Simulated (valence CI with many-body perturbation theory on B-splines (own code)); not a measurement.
Level structure of Bk90+

Computed by configuration interaction combined with many-body perturbation theory (CI+MBPT): five valence electrons over a frozen Dirac-Fock core [He], a basis of 11 s, 11 p, 10 d, 8 f, 5 g, 2 h functions for each j, with the one-electron correlation potential Σ1, the two-electron term Σ2, the three-electron term Σ3, Breit, model QED; selected CI, second order for the rest, scaled by the run's own slope (own B-spline code, finite nucleus).

The last digits are not significant, and no measured levels were compared; by estimate large intervals hold to a few tenths of a per cent, small ones and those within an open d or f shell to about a per cent. Among the levels kept, up to 7600 cm⁻¹ of a level comes from second order outside the variational space, and about a tenth of that is noise between levels of different J, which matters for small intervals.

Levels 91 to 135 of 159, with energies above the lowest level, (2s^2 2p1/2^2 2p3/2) J=3/2. "Leading %" is the weight of the configuration and term that name the level; weights of strongly mixed levels are sums over their largest components and can fall short. In the jj column 3d3/2^4 stands for four electrons in 3d with j = 3/2.

| No. | Configuration | Term | J | E (× 10³ cm⁻¹) | Leading % | Second component | Leading jj |
| --- | --- | --- | --- | --- | --- | --- | --- |
| 91 | 2s2.2p2.5d | 2D | 3/2 | 202600 | 44 | 31 % 2s2.2p2.5d 4F | 2s^2 2p1/2^2 5d3/2 (100 %) |
| 92 | 2s2.2p2.5d | 2D | 5/2 | 203240 | 38 | 18 % 2s2.2p2.5d 4D | 2s^2 2p1/2^2 5d5/2 (100 %) |
| 93 | 2s2.2p2.5f | 2F° | 5/2 | 203330 | 43 | 29 % 2s2.2p2.5f 4G° | 2s^2 2p1/2^2 5f5/2 (100 %) |
| 94 | 2s2.2p2.5f | 2F° | 7/2 | 203610 | 38 | 17 % 2s2.2p2.5f 2G° | 2s^2 2p1/2^2 5f7/2 (100 %) |
| 95 | 2s2.2p2.5g | 2G | 7/2 | 203620 | 42 | 27 % 2s2.2p2.5g 4H | 2s^2 2p1/2^2 5g7/2 (100 %) |
| 96 | 2s2.2p2.5g | 2G | 9/2 | 203790 | 39 | 17 % 2s2.2p2.5g 4F | 2s^2 2p1/2^2 5g9/2 (100 %) |
| 97 | 2s2.2p2.3s | 4P | 5/2 | 204300 | 66 | 34 % 2s2.2p2.3s 2D | 2s^2 2p3/2^2 3s (99 %) |
| 98 | 2s2.2p2.3s | 2P | 3/2 | 204440 | 55 | 33 % 2s2.2p2.3s 2D | 2s^2 2p3/2^2 3s (99 %) |
| 99 | 2s2.2p2.3s | 2S | 1/2 | 205120 | 67 | 22 % 2s2.2p2.3s 4P | 2s^2 2p3/2^2 3s (99 %) |
| 100 | 2s2.2p2.3p | 2D° | 5/2 | 205850 | 37 | 26 % 2s2.2p2.3p 2F° | 2s^2 2p3/2^2 3p1/2 (98 %) |
| 101 | 2s2.2p2.3p | 4P° | 3/2 | 205850 | 28 | 19 % 2s2.2p2.3p 4S° | 2s^2 2p3/2^2 3p1/2 (98 %) |
| 102 | 2s2.2p2.3p | 2P° | 1/2 | 206620 | 74 | 18 % 2s2.2p2.3p 4D° | 2s^2 2p3/2^2 3p1/2 (99 %) |
| 103 | 2s.2p3.3s | 6S° | 5/2 | 207380 | 50 | 41 % 2s.2p3.3s 4D° | 2s 2p1/2 2p3/2^2 3s (100 %) |
| 104 | 2s.2p3.3s | 4D° | 7/2 | 207740 | 100 |  | 2s 2p1/2 2p3/2^2 3s (100 %) |
| 105 | 2s.2p3.3s | 4S° | 3/2 | 207760 | 49 | 31 % 2s.2p3.3s 4D° | 2s 2p1/2 2p3/2^2 3s (99 %) |
| 106 | 2s.2p3.3s | 2D° | 5/2 | 208100 | 76 | 22 % 2s.2p3.3s 4D° | 2s 2p1/2 2p3/2^2 3s (100 %) |
| 107 | 2s.2p3.3p | 6P | 3/2 | 208740 | 41 | 20 % 2s.2p3.3p 4D | 2s 2p1/2 2p3/2^2 3p1/2 (100 %) |
| 108 | 2s.2p3.3s | 4P° | 1/2 | 208740 | 85 | 14 % 2s.2p3.3s 2P° | 2s 2p1/2 2p3/2^2 3s (100 %) |
| 109 | 2s.2p3.3p | 4F | 5/2 | 208840 | 29 | 22 % 2s.2p3.3p 4P | 2s 2p1/2 2p3/2^2 3p1/2 (100 %) |
| 110 | 2s.2p3.3s | 4P° | 3/2 | 209030 | 52 | 42 % 2s.2p3.3s 2P° | 2s 2p1/2 2p3/2^2 3s (100 %) |
| 111 | 2s.2p3.3s | 2S° | 1/2 | 209030 | 55 | 44 % 2s.2p3.3s 4D° | 2s 2p1/2 2p3/2^2 3s (100 %) |
| 112 | 2s.2p3.3s | 2D° | 3/2 | 209040 | 81 | 13 % 2s.2p3.3s 4S° | 2s 2p1/2 2p3/2^2 3s (100 %) |
| 113 | 2s.2p3.3p | 2F | 7/2 | 209090 | 44 | 33 % 2s.2p3.3p 4F | 2s 2p1/2 2p3/2^2 3p1/2 (100 %) |
| 114 | 2s.2p3.3s | 4S° | 3/2 | 209120 | 47 | 28 % 2s.2p3.3s 2D° | 2s 2p1/2 2p3/2^2 3s (100 %) |
| 115 | 2s.2p3.3s | 2D° | 5/2 | 209150 | 85 | 11 % 2s.2p3.3s 4D° | 2s 2p1/2 2p3/2^2 3s (100 %) |
| 116 | 2s.2p3.3s | 2P° | 1/2 | 209440 | 96 |  | 2s 2p1/2 2p3/2^2 3s (100 %) |
| 117 | 2s.2p3.3p | 4P | 5/2 | 209670 | 50 | 27 % 2s.2p3.3p 2D | 2s 2p1/2 2p3/2^2 3p1/2 (100 %) |
| 118 | 2s.2p3.3p | 4D | 1/2 | 210050 | 72 | 22 % 2s.2p3.3p 2P | 2s 2p1/2 2p3/2^2 3p1/2 (100 %) |
| 119 | 2s.2p3.3p | 4P | 1/2 | 210240 | 52 | 26 % 2s.2p3.3p 2P | 2s 2p1/2 2p3/2^2 3p1/2 (100 %) |
| 120 | 2s.2p3.3p | 2P | 3/2 | 210250 | 29 | 27 % 2s.2p3.3p 4F | 2s 2p1/2 2p3/2^2 3p1/2 (100 %) |
| 121 | 2s.2p3.3p | 2F | 5/2 | 210270 | 62 | 17 % 2s.2p3.3p 2D | 2s 2p1/2 2p3/2^2 3p1/2 (100 %) |
| 122 | 2s.2p3.3p | 2D | 3/2 | 210320 | 37 | 36 % 2s.2p3.3p 4D | 2s 2p1/2 2p3/2^2 3p1/2 (100 %) |
| 123 | 2s.2p3.3p | 2P | 3/2 | 210940 | 39 | 23 % 2s.2p3.3p 2D | 2s 2p1/2 2p3/2^2 3p1/2 (100 %) |
| 124 | 2s.2p3.3p | 4P | 1/2 | 210960 | 42 | 33 % 2s.2p3.3p 2S | 2s 2p1/2 2p3/2^2 3p1/2 (100 %) |
| 125 | 2s2.2p2.6s | 4P | 1/2 | 212510 | 45 | 33 % 2s2.2p2.6s 2S | 2s^2 2p1/2^2 6s (100 %) |
| 126 | 2s2.2p2.6p | 2P° | 1/2 | 212660 | 48 | 37 % 2s2.2p2.6p 4D° | 2s^2 2p1/2^2 6p1/2 (100 %) |
| 127 | 2p4.3s | 4P | 5/2 | 213310 | 67 | 32 % 2p4.3s 2D | 2p1/2^2 2p3/2^2 3s (99 %) |
| 128 | 2p4.3s | 2P | 3/2 | 213450 | 55 | 32 % 2p4.3s 2D | 2p1/2^2 2p3/2^2 3s (99 %) |
| 129 | 2s2.2p2.6p | 2P° | 3/2 | 214120 | 36 | 19 % 2s2.2p2.6p 4D° | 2s^2 2p1/2^2 6p3/2 (100 %) |
| 130 | 2p4.3s | 2S | 1/2 | 214140 | 65 | 22 % 2p4.3s 4P | 2p1/2^2 2p3/2^2 3s (99 %) |
| 131 | 2s2.2p2.6d | 2D | 3/2 | 214230 | 44 | 31 % 2s2.2p2.6d 4F | 2s^2 2p1/2^2 6d3/2 (100 %) |
| 132 | 2p4.3p | 2D° | 5/2 | 214580 | 37 | 26 % 2p4.3p 4D° | 2p1/2^2 2p3/2^2 3p1/2 (99 %) |
| 133 | 2p4.3p | 4P° | 3/2 | 214580 | 30 | 18 % 2p4.3p 4S° | 2p1/2^2 2p3/2^2 3p1/2 (99 %) |
| 134 | 2s2.2p2.6d | 2D | 5/2 | 214600 | 38 | 17 % 2s2.2p2.6d 4D | 2s^2 2p1/2^2 6d5/2 (100 %) |
| 135 | 2s2.2p2.6f | 2F° | 5/2 | 214650 | 43 | 29 % 2s2.2p2.6f 4G° | 2s^2 2p1/2^2 6f5/2 (100 %) |

Where two levels of one J and parity lie close, their mixing, g and order are uncertain.

Cost: the calculation behind this needed 4.1 min of wall time on one thread of Arm Neoverse N1. The host was shared with other jobs, which can slow a run.
